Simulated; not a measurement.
Relaxations of different proposals for one formula. [Cl4HSi2]+. Multiplicity 1 throughout.

Start A:

```xyz
7

Cl     2.1234    -1.9384    -0.1386
Si     1.2858    -0.1750     0.0592
Cl     2.5148     1.3036     0.4486
Si    -1.1076     0.0987    -0.1481
Cl    -1.9453    -0.7630     1.4336
Cl    -1.4483     2.0558    -0.2545
H     -1.4228    -0.5819    -1.4001
```
Charge +1, spin multiplicity 1.

Method: PBE0/def2-TZVP, restricted as run.

```tsv
	start	first stationary point	final structure	point group; torsions Cl1-Si2-Si4-Cl5 (°)	ΔE (kcal/mol)
A	reference geometry (rough xTB geometry)	very flat minimum	same bonds	C1; 102	0.0
B	torsions set: Cl1-Si2-Si4-Cl5 = 120 deg	very flat minimum	same bonds	Cs; 122	0.0
C	torsions set: Cl1-Si2-Si4-Cl5 = -60 deg	very flat minimum	same bonds	Cs; -59	0.0
D	torsions set: Cl1-Si2-Si4-Cl5 = 60 deg	very flat minimum	same bonds	C1; 102	0.0
E	torsions set: Cl1-Si2-Si4-Cl5 = 0 deg	very flat minimum	same bonds	C1; -45	0.0
F	flat 2D drawing taken as the geometry	very flat minimum	complex of Cl2HSi + Cl2Si (closest contact Si···H 2.4 Å, total charge +1)	C2v	40.9
G	torsions set: Cl1-Si2-Si4-Cl5 = 90 deg	very flat minimum	same bonds	C1; 102	0.0
```

ΔE is the electronic energy of the final structure above the lowest one found. Bonds are judged by distance (1.2 times the sum of covalent radii, 1.32 for bridging hydrogen, 1.5 where pieces are held stiffly; atoms across a flat four-ring of two O, N, S or halogen bridges, and doubly bridged s-block atoms, are not joined). An optimiser finds the nearest stationary point, so a lower structure may exist.
F: Which piece holds the charge is not read from the run.
F: Distances between the pieces and their soft modes are only loosely converged.
